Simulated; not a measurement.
Reactions of `[SiH3][O][Al]([Cl])[Br]`.

Program: an electronic-structure code. Geometries: PBE0-D4/def2-TZVP. ΔE: electronic, gas phase. CBS: MP2 limit from def2 TZ/QZ plus the TZ coupled-cluster correction, frozen cores. This one scheme is used for every species, atoms too. Functionals use def2-TZVPP. B3LYP here is the variant with VWN-RPA as its local correlation; programs differ in this. Open shells (•) are unrestricted, without spin–orbit coupling. Spin–orbit coupling would lower the free atoms: a little for Al, Cl, O, Si; clearly for Br. For Br, Ge outer-core shells are correlated without core-valence functions, so the limit isn't a true one: a few kJ/mol of doubt a bond, and 10 to 20 or more in all where bonds break to atoms. Scalar relativity is left out up to krypton. Each species was taken in one conformer, which may not be the lowest.

```csv
reaction,CCSD(T)/CBS(def2) (kJ/mol)
`[SiH3][O][Al]([Cl])[Br]` → Al• + Br• + Cl• + 3 H• + O• + Si•,2750
`[SiH3][O][Al]([Cl])[Br]` + CH₄ → `[CH3][Al]([Cl])[O][SiH3]` + HBr,156
`[SiH3][O][Al]([Cl])[Br]` + H₂S → `[SH][Al]([Cl])[Br]` + silanol,44
`[SiH3][O][Al]([Cl])[Br]` + `[CH2]1[NH][GeH2]1` → `[SiH3][GeH]1[CH2][NH]1` + `[OH][Al]([Cl])[Br]`,78
`[SiH3][O][Al]([Cl])[Br]` + `FC(F)[SiH3]` → `[F][Al]([Cl])[Br]` + `FC([SiH3])O[SiH3]`,?
`[SiH3][O][Al]([Cl])[Br]` + NH₃ → `[NH2][Al]([Cl])[Br]` + silanol,63
`[SiH3][O][Al]([Cl])[Br]` + `[SiH3]O[SiH2]S` → `[SiH3][O][AlH][Br]` + `[SiH3]O[SiH](S)Cl`,52
`[SiH3][O][Al]([Cl])[Br]` → `[OH][Al]([Cl])[Br]` + `[SiH2]`,?
`[SiH3][O][Al]([Cl])[Br]` + HCl → `[SiH3][O][Al]([Cl])[Cl]` + HBr,1
`[SiH3][O][Al]([Cl])[Br]` + H₂S → `[SiH3][O][Al]([SH])[Cl]` + HBr,?
```

Problem. Fill in the missing values. (An estimate is asked.)

Solution. Computed: `[SiH3][O][Al]([Cl])[Br]` + `FC(F)[SiH3]` → `[F][Al]([Cl])[Br]` + `FC([SiH3])O[SiH3]`: -25.1 kJ/mol; `[SiH3][O][Al]([Cl])[Br]` → `[OH][Al]([Cl])[Br]` + `[SiH2]`: +343.3 kJ/mol; `[SiH3][O][Al]([Cl])[Br]` + H₂S → `[SiH3][O][Al]([SH])[Cl]` + HBr: +45.6 kJ/mol.

Largest T1 diagnostic: 0.018, for Al•.

Wall times of runs on species here (2 to 12 atoms): PBE0-D4/def2-TZVPP single point (22 runs), 0.2 to 8.6 s each on 2 to 4 threads; PBE0-D4/def2-TZVP vibrational analysis (19 runs), 0.9 s to 3.7 min each on 2 to 4 threads, plus one NVIDIA H100 GPU for one of the runs. They ran on various AMD EPYC, Arm Neoverse and Intel Xeon processors (where recorded). Some hosts and some GPUs were shared with other jobs. The program was a development build.
